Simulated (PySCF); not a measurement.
Here is a job for PySCF on the acetonitrile cation, with one C–H bond stretched to 1.8 times its length.
```python
from pyscf import gto, scf, mcscf
import numpy

mol = gto.Mole()
mol.atom = '''
    C    -1.139351    0.022070   -0.008180
    C     0.263300   -0.098708    0.029002
    N     1.398569    0.036153   -0.008276
    H    -1.505635   -0.668273   -0.789615
    H    -1.508476   -0.144114    1.020172
    H    -1.823740    1.816796   -0.529052
'''
mol.basis = '6-31g'
mol.charge = 1
mol.spin = 1
mol.verbose = 4
mol.build()

mf = scf.ROHF(mol)
mf.kernel()
mc = mcscf.CASSCF(mf, 8, 9)
mc.fix_spin_(ss=0.75)
mc.kernel()
occ = numpy.linalg.eigvalsh(mc.fcisolver.make_rdm1(mc.ci, mc.ncas, mc.nelecas))[::-1]
ss = mc.fcisolver.spin_square(mc.ci, mc.ncas, mc.nelecas)[0]
print('natural occupations', occ.round(4), ' <S^2>', round(ss, 4))
```

Task: What does this run give for the SCF-reference Mulliken (on the basis functions themselves) charges in atom order, nuclear repulsion energy, natural occupations of the active orbitals?

Result: 
- SCF-reference Mulliken (on the basis functions themselves) charges in atom order: C1 -0.09, C2 0.14, N3 -0.03, H4 0.37, H5 0.37, H6 0.25
- nuclear repulsion energy: 57.3781 Eh
- natural occupations of the active orbitals: 1.99, 1.98, 1.93, 1.93, 1.00, 0.08, 0.07, 0.02

The charges belong to the ROHF state and the occupations to the CASSCF state on which the run converged. Neither is shown to be the lowest. The nuclear repulsion depends on the geometry alone.
